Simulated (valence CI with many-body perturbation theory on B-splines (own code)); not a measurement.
Sg XLII: one-electron terms

Method: configuration interaction combined with many-body perturbation theory (CI+MBPT): five valence electrons over a frozen Dirac-Fock core [Kr] 4d10 4f14, a basis of 11 s, 11 p, 10 d, 8 f, 5 g, 2 h functions for each j, with the one-electron correlation potential Σ1 (screened to all orders), the two-electron term Σ2, the three-electron term Σ3, Breit, model QED; selected single and double excitations, second order for the rest, scaled by the run's own slope (own B-spline code, finite nucleus).

The last digits are not significant, and no measured levels were compared; by estimate large intervals hold to a few tenths of a per cent, small ones and those within an open d or f shell to about a per cent. The list stops below the first excitations out of the core. The start configuration was taken from a lighter ion of the sequence.

These are the spectroscopic orbitals of the CI (the correlating ones are not listed), shaped by the core and the other valence electrons. h is the expectation value of the core's Dirac-Fock operator, without the valence repulsion; Σ1 is computed up to l = 3 at one energy for each symmetry, that of its lowest orbital but kept below the first core excitation, so for empty shells it is not the orbital's own correlation shift; Breit and QED include the response of the core.

```csv
Orbital,h (hartree),Σ1 (cm⁻¹),Breit (cm⁻¹),QED (cm⁻¹),⟨r⟩ (bohr)
5s1/2,-75.346,-27401,18638,13985,0.4743
6s1/2,-46.48,-9521,8538,6502,0.7724
7s1/2,-31.636,-4602,4543,3537,1.143
8s1/2,-22.944,-2640,2755,2154,1.583
9s1/2,-17.406,-1670,1800,1411,2.094
10s1/2,-13.657,-1128,1241,975,2.677
5p1/2,-71.668,-27915,28242,2623,0.4795
6p1/2,-44.592,-9736,13000,1220,0.7878
7p1/2,-30.548,-4796,6960,677,1.166
8p1/2,-22.261,-2778,4268,417,1.614
9p1/2,-16.949,-1769,2809,275,2.133
10p1/2,-13.338,-1201,1948,191,2.724
5p3/2,-64.543,-19998,12166,2785,0.5361
6p3/2,-41.1,-7720,5873,1357,0.8579
7p3/2,-28.559,-3982,3894,773,1.250
8p3/2,-21.017,-2367,2430,483,1.712
9p3/2,-16.119,-1533,1620,323,2.245
10p3/2,-12.756,-1054,1134,226,2.850
5d3/2,-58.94,-18274,10046,-453,0.5480
6d3/2,-38.16,-7469,4987,-216,0.8867
7d3/2,-26.83,-4001,2902,-123,1.293
8d3/2,-19.915,-2430,1841,-77.0,1.770
9d3/2,-15.373,-1598,1241,-51.5,2.319
5d5/2,-57.667,-16680,6639,71.1,0.5622
6d5/2,-37.509,-6945,3291,42.8,0.9035
7d5/2,-26.449,-3744,1966,27.2,1.313
8d5/2,-19.671,-2282,1245,18.2,1.794
9d5/2,-15.208,-1503,839,12.7,2.345
5f5/2,-50.858,-14959,3493,-525,0.5752
6f5/2,-33.998,-6558,1887,-276,0.9364
7f5/2,-24.385,-3616,1128,-164,1.366
8f5/2,-18.352,-2236,731,-106,1.867
5f7/2,-50.503,-14271,1785,-296,0.5806
6f7/2,-33.808,-6244,917,-154,0.9426
7f7/2,-24.271,-3437,544,-91.6,1.373
8f7/2,-18.277,-2124,347,-58.8,1.875
5g7/2,-44.132,,908,-135,0.5759
6g7/2,-30.644,,495,-95.5,0.9570
7g7/2,-22.427,,283,-63.7,1.407
5g9/2,-44.076,,70.3,-70.2,0.5776
6g9/2,-30.599,,4.0,-54.0,0.9593
7g9/2,-22.395,,-8.9,-36.6,1.409
6h9/2,-29.361,,,,0.9095
6h11/2,-29.345,,,,0.9102
```

Among the shells of the start configuration 5s2 5p3, Σ1 is largest in size for 5p1/2, where it is 0.18 % of h.

Lowest root of each symmetry, sizes in configuration state functions:

```tsv
J	Parity	Roots	Reference	Variational	Second order	Change by selected CI (cm⁻¹)	Change by second order (cm⁻¹)
1/2	even	3	80	32000	605319	-11050	-38
3/2	even	4	130	31994	1311082	-11411	-73
5/2	even	4	140	31989	1524946	-11943	-169
7/2	even	1	112	31991	1417278	-10513	-91
1/2	odd	2	90	30200	536249	-10090	-21
3/2	odd	3	154	28949	896559	-9413	-18
5/2	odd	2	171	32000	1509072	-8855	-56
```

A run of the calculation behind this took 2.2 min (wall time) on one thread of Arm Neoverse V1. The host was shared with other jobs.
